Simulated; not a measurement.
Basis sets compared for TiCp(NH2)3 (C₅H₁₁N₃Ti). The state is a singlet with charge 0. Geometry B3LYP-D4/def2-SVP. The program on 4 threads of Arm Neoverse V1 on a shared host; times are rough, and most runs start from earlier orbitals.

```xyz
20

Ti   -0.299    0.468    0.241
C     0.811   -1.656    0.515
C     1.757   -0.752   -0.046
C     1.314   -0.404   -1.342
C     0.089   -1.087   -1.585
C    -0.208   -1.875   -0.446
H     0.858   -2.088    1.514
H     2.650   -0.378    0.451
H     1.795    0.300   -2.020
H    -0.520   -1.011   -2.485
H    -1.094   -2.493   -0.313
N    -0.959    1.697   -1.042
H    -0.957    2.693   -0.835
H    -1.200    1.549   -2.019
N     0.622    1.619    1.433
H     1.580    1.956    1.368
H     0.242    1.836    2.350
N    -1.817   -0.015    1.269
H    -2.685    0.512    1.198
H    -1.979   -0.871    1.794
```

B3LYP takes the VWN-RPA correlation.

Binding counts from free atoms (Ti triplet, C triplet, H doublet, N quartet) in the same basis, without a counterpoise term.

```tsv
level	functions	energy (Eh)	HOMO (eV)	LUMO (eV)	binding per atom (eV)	wall time
PBE-D4/def2-SVP	198	-1209.9690	-4.93	-1.19	4.54	4.1 s
PBE-D4/def2-TZVP	359	-1210.4880	-5.29	-1.51	–	8 s
B3LYP-D4/def2-TZVP (with forces)	359	-1211.1822	-6.26	-0.79	4.33	21 s
PBE0-D4/def2-SVP	198	-1210.0024	-6.25	-0.29	4.39	6 s
PBE0-D4/def2-TZVP	359	-1210.5157	-6.48	-0.51	4.36	14 s
```

**Question.** Estimate the rows for PBE-D4/def2-TZVPD, B3LYP-D4/def2-TZVPD, PBE0-D4/def2-TZVPD.

**Answer.** 
| level | functions | energy (Eh) | HOMO (eV) | LUMO (eV) | binding per atom (eV) | wall time |
| --- | --- | --- | --- | --- | --- | --- |
| PBE-D4/def2-TZVPD | 443 | -1210.4915 | -5.35 | -1.60 | – | 14 s |
| B3LYP-D4/def2-TZVPD | 443 | -1211.1853 | -6.31 | -0.89 | 4.33 | 23 s |
| PBE0-D4/def2-TZVPD | 443 | -1210.5186 | -6.52 | -0.59 | 4.36 | 22 s |
